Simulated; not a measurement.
A nudged elastic band was laid between two geometries of CH$_{4}$AlFN$_{2}$ (9 atoms, charge 0, multiplicity 1).

Theory: RKS PBE-D4/6-31G*.

```
movable images  : 7
climbing image  : yes
spring          : 5.0 eV/Å²
optimiser       : quadratic models (default)
start path      : through a guess of the saddle point
force threshold : 0.05 eV/Å
iteration limit : 60
end points      : relaxed
```

Initial state:

```xyz
9
Properties=species:S:1:pos:R:3
N 0.855 -0.655 1.638
C 1.199 0.034 0.612
N 0.428 0.417 -0.500
Al -1.311 0.042 -0.851
F -2.122 -0.871 0.288
H -0.140 -0.939 1.577
H 2.241 0.395 0.567
H 0.959 0.974 -1.176
H -2.020 0.557 -2.173
```

Final state:

```xyz
9
Properties=species:S:1:pos:R:3
N 0.670 -0.883 1.917
C 1.777 -0.757 2.327
N 0.567 0.750 -1.003
Al -1.115 0.188 -0.991
F -1.577 -0.722 0.368
H -0.265 -0.944 1.496
H 1.248 0.559 -0.266
H 0.981 1.305 -1.750
H -2.198 0.457 -2.116
```

**Question.** What changes between the two ends?

**Answer.** Bonds broken: C2–N3, C2–H7. Bonds formed: N3–H7. CH4AlFN2 becomes AlFH3N + HCN (or HNC).

**Question.** What energy profile does the band end with?

**Answer.** The forces met the threshold. The highest image is number 4 of 0 to 8, 3.42 eV above the first end and 2.14 eV above the last; the last end lies 1.29 eV above the first. Neighbouring images differ by up to 3.0 eV, so the band resolves the path poorly. A vibrational analysis at the climbing image gives one clearly imaginary mode, 1381i cm⁻¹: a first-order saddle point. The orbitals stay closed-shell, which can raise the energy where a bond breaks towards radicals; this wasn't checked here.

```
image  path coordinate (Å)  energy (eV)  C2–N3 (Å)  C2–H7 (Å)  N3–H7 (Å)
    0                 0.00         0.00       1.41       1.10       2.10
    1                 0.83         0.06       1.41       1.10       2.10
    2                 1.65         0.20       1.41       1.10       2.12
    3                 2.48         0.45       1.45       1.09       2.06
    4                 3.30         3.42       2.02       1.17       1.48
    5                 4.35         1.66       2.92       2.05       1.03
    6                 5.41         1.54       3.15       2.25       1.02
    7                 6.47         1.43       3.33       2.44       1.02
    8                 7.52         1.29       3.85       2.96       1.02
```

**Question.** What is the geometry of the highest image?

**Answer.** 
```xyz
9
Properties=species:S:1:pos:R:3
N 1.229 -1.032 1.777
C 1.244 0.057 1.230
N 0.387 0.310 -0.577
Al -1.356 0.391 -0.967
F -2.414 0.370 0.329
H 0.822 -1.869 1.342
H 1.034 0.991 0.565
H 1.129 0.250 -1.285
H -1.987 0.485 -2.431
```

The run took 2.9 min on 2 threads of Intel(R) Xeon(R) 6975P-C (Granite Rapids), with other jobs on the host, peak memory 0.18 GiB.
